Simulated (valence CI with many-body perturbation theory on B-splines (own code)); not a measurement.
**E1 transitions of Es94+**

Method: valence CI with perturbative core correlation (CI+MBPT): three valence electrons over a frozen Dirac-Fock core [He], a basis of 11 s, 11 p, 10 d, 8 f, 5 g, 2 h functions for each j, with the one-electron correlation potential Σ1 (screened to all orders), the two-electron term Σ2, the three-electron term Σ3, Breit, model QED; selected single and double excitations, second order for the rest, scaled by the run's own slope (own B-spline code, finite nucleus).

No measured spectrum was set against this ion. As an estimate, large intervals hold to a few tenths of a per cent, small ones and those within an open d or f shell to about a per cent.

Lines 201 to 250 of 571 in falling wavelength, among levels below 34275 eV, chosen from the strongest by gf and those to the six lowest levels. Wavelengths and rates use the calculated energies. Electric multipoles are in the length gauge, E1 and E2 with the static RPA response of the core. Weak lines are less certain than strong ones. Lines between different terms over intervals too small for the method are left out, as are lines whose strength nearly cancels. The highest levels of a list are the least certain.

Levels are named by their leading jj configuration (3d3/2^4 stands for four electrons in 3d with j = 3/2), which in mixed levels can hold well under half, so a name can repeat and another be missing. Letters in brackets count levels of one name in rising energy.

```tsv
λ vac (nm)	Upper	Lower	A (s⁻¹)	log gf	Branch %
0.4209	(2s 2p1/2 5g7/2) J=7/2 [b]	(2p1/2 2p3/2 3d3/2) J=5/2 [b]	1.05e+13	-0.65	2.9
0.4181	(2s 2p1/2 5g7/2) J=9/2	(2p1/2 2p3/2 3d3/2) J=7/2	1.61e+13	-0.38	4.4
0.4141	(2s 2p1/2 5f5/2) J=3/2	(2s 2p1/2 4d3/2) J=1/2	1.47e+14	0.18	22.3
0.4137	(2s 2p1/2 5f5/2) J=5/2 [b]	(2s 2p1/2 4d3/2) J=3/2 [b]	1.62e+14	0.40	25.0
0.4137	(2s 2p1/2 5f5/2) J=3/2	(2s 2p1/2 4d3/2) J=3/2 [b]	4.74e+13	-0.31	7.2
0.4135	(2p1/2^2 5f5/2) J=5/2	(2p1/2^2 4d3/2) J=3/2	1.96e+14	0.48	31.1
0.4132	(2s 2p1/2 5f5/2) J=5/2 [a]	(2s 2p1/2 4d3/2) J=3/2 [a]	1.95e+14	0.48	30.2
0.4131	(2s^2 5f5/2) J=5/2	(2s^2 4d3/2) J=3/2	1.97e+14	0.48	29.8
0.4129	(2s 2p1/2 5f5/2) J=7/2	(2s 2p1/2 4d3/2) J=5/2	1.77e+14	0.56	27.9
0.4128	(2s 2p1/2 5f5/2) J=5/2 [b]	(2s 2p1/2 4d3/2) J=5/2	3.23e+13	-0.30	5.0
0.4128	(2s 2p1/2 5f7/2) J=7/2 [a]	(2s 2p1/2 4d3/2) J=5/2	1.96e+13	-0.40	3.2
0.4110	(2p1/2^2 5d5/2) J=5/2	(2p1/2^2 4p3/2) J=3/2	1.13e+14	0.24	9.3
0.4106	(2s 2p1/2 5d5/2) J=3/2	(2s 2p1/2 4p3/2) J=1/2	8.50e+13	-0.07	7.0
0.4105	(2s 2p1/2 5d5/2) J=7/2	(2s 2p1/2 4p3/2) J=5/2	1.13e+14	0.36	9.3
0.4104	(2s 2p1/2 5d5/2) J=5/2 [b]	(2s 2p1/2 4p3/2) J=3/2 [b]	9.58e+13	0.16	7.8
0.4104	(2s 2p1/2 5d5/2) J=5/2 [a]	(2s 2p1/2 4p3/2) J=3/2 [a]	1.13e+14	0.23	9.3
0.4104	(2s 2p1/2 5d5/2) J=3/2	(2s 2p1/2 4p3/2) J=3/2 [b]	2.65e+13	-0.57	2.2
0.4103	(2s 2p1/2 5d5/2) J=5/2 [b]	(2s 2p1/2 4p3/2) J=5/2	1.73e+13	-0.58	1.4
0.4099	(2s^2 5d5/2) J=5/2	(2s^2 4p3/2) J=3/2	1.13e+14	0.23	9.3
0.3739	(2s 2p1/2 5p1/2) J=3/2	(2s 2p1/2 4s) J=1/2 [b]	3.46e+13	-0.54	4.2
0.3731	(2p1/2^2 5p1/2) J=1/2	(2p1/2^2 4s) J=1/2	7.85e+13	-0.48	10.0
0.3725	(2s 2p1/2 5p1/2) J=1/2 [a]	(2s 2p1/2 4s) J=1/2 [a]	7.75e+13	-0.49	12.9
0.3724	(2s 2p1/2 5p1/2) J=3/2	(2s 2p1/2 4s) J=3/2	4.44e+13	-0.43	5.4
0.3718	(2s^2 5p1/2) J=1/2	(2s^2 4s) J=1/2	7.98e+13	-0.48	21.8
0.3714	(2s 2p1/2 5p1/2) J=1/2 [b]	(2s 2p1/2 4s) J=3/2	6.89e+13	-0.55	14.0
0.3403	(2s 2p1/2 5d3/2) J=3/2 [b]	(2s 2p1/2 4p1/2) J=1/2 [b]	3.48e+13	-0.62	2.4
0.3402	(2s 2p1/2 5d3/2) J=1/2	(2s 2p1/2 4p1/2) J=1/2 [b]	5.29e+13	-0.74	2.7
0.3391	(2p1/2^2 5d3/2) J=3/2	(2p1/2^2 4p1/2) J=1/2	6.19e+13	-0.37	12.0
0.3389	(2s^2 5d3/2) J=3/2	(2s^2 4p1/2) J=1/2	6.20e+13	-0.37	4.4
0.3388	(2s 2p1/2 5d3/2) J=3/2 [a]	(2s 2p1/2 4p1/2) J=1/2 [a]	6.07e+13	-0.38	6.9
0.3386	(2s 2p1/2 5d3/2) J=5/2	(2s 2p1/2 4p1/2) J=3/2	6.22e+13	-0.19	12.3
0.3383	(2s 2p1/2 5d3/2) J=3/2 [b]	(2s 2p1/2 4p1/2) J=3/2	2.71e+13	-0.73	1.9
0.3353	(2s 2p1/2 5p3/2) J=5/2	(2s 2p1/2 4s) J=3/2	2.22e+13	-0.65	14.4
0.2250	(2p1/2^2 4p1/2) J=1/2	(2p1/2^2 3d3/2) J=3/2	1.07e+14	-0.79	6.1
0.2247	(2s^2 4p1/2) J=1/2	(2s^2 3d3/2) J=3/2	1.10e+14	-0.78	22.8
0.2247	(2s 2p1/2 4p1/2) J=3/2	(2s 2p1/2 3d3/2) J=5/2	8.05e+13	-0.61	6.4
0.2243	(2s 2p1/2 4s) J=3/2	(2s 2p1/2 3p3/2) J=3/2 [b]	6.61e+13	-0.70	7.6
0.2240	(2s 2p1/2 4s) J=1/2 [a]	(2s 2p1/2 3p3/2) J=3/2 [a]	2.95e+14	-0.35	35.4
0.2240	(2s 2p1/2 4s) J=1/2 [b]	(2s 2p1/2 3p3/2) J=1/2	1.31e+14	-0.70	16.7
0.2239	(2s 2p1/2 4s) J=3/2	(2s 2p1/2 3p3/2) J=5/2	2.23e+14	-0.17	25.6
0.2238	(2s 2p1/2 4s) J=1/2 [b]	(2s 2p1/2 3p3/2) J=3/2 [b]	1.70e+14	-0.59	21.7
0.2238	(2s^2 4s) J=1/2	(2s^2 3p3/2) J=3/2	3.06e+14	-0.34	35.5
0.2237	(2p1/2^2 4s) J=1/2	(2p1/2^2 3p3/2) J=3/2	2.01e+14	-0.52	24.6
0.2054	(2p1/2^2 4f5/2) J=5/2	(2p1/2^2 3d5/2) J=5/2	7.31e+13	-0.56	6.0
0.2053	(2s 2p1/2 4f5/2) J=5/2 [b]	(2s 2p1/2 3d5/2) J=5/2 [b]	4.51e+13	-0.77	2.8
0.2049	(2s 2p1/2 4f5/2) J=5/2 [a]	(2s 2p1/2 3d5/2) J=5/2 [a]	5.63e+13	-0.67	3.3
0.2047	(2s 2p1/2 4f5/2) J=7/2	(2s 2p1/2 3d5/2) J=7/2	6.05e+13	-0.52	4.5
0.2046	(2s^2 4f5/2) J=5/2	(2s^2 3d5/2) J=5/2	5.93e+13	-0.65	3.1
0.2041	(2s 2p1/2 4f7/2) J=7/2 [a]	(2s 2p1/2 3d5/2) J=5/2 [b]	4.99e+13	-0.60	4.5
0.2033	(2s 2p1/2 4f7/2) J=5/2	(2s 2p1/2 3d5/2) J=3/2	6.23e+14	0.36	53.2
```

A run of the calculation behind this took 1.7 min on one thread of Arm Neoverse V2. The host was shared with other jobs, which can slow a run.
